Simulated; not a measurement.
Task: Name a neutral molecule of C, F, Si and H with HOMO energy (PBE/def2-TZVPP) between -7.55 and -7.25 eV and HOMO–LUMO gap (PBE0/def2-TZVPP) between 6.75 and 7.05 eV (PBE0-D4/def2-TZVP geometry).

Result: `F[SiH](F)/C=C\[SiH3]` (-7.38 eV, 6.98 eV). Other molecules can fit too; these were computed, each in one conformer that needn't be the lowest.

Wall time of a run on this molecule: PBE0-D4/def2-TZVP relaxation, 27 s. It ran on one NVIDIA H100 GPU, with 2 threads of AMD EPYC 7R13. Shared host and GPU; development build.
